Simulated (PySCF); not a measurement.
Calculation: PBE0-D3(BJ)/def2-TZVP (PySCF 2.14.0). Isolated molecules, 0 K electronic values unless said otherwise. One relaxed conformer stands for a flexible species; it need not be the lowest. 

Reference species (SMILES): `C=CCN` (neutral, multiplicity 1).

```
Property     Value
--------  --------
HOMO      -7.05 eV
```

Changed species: `C1CNC1`.

**Question.** What does the change do to the HOMO?

**Answer.** the HOMO goes up by 0.57 eV, to -6.48 eV.
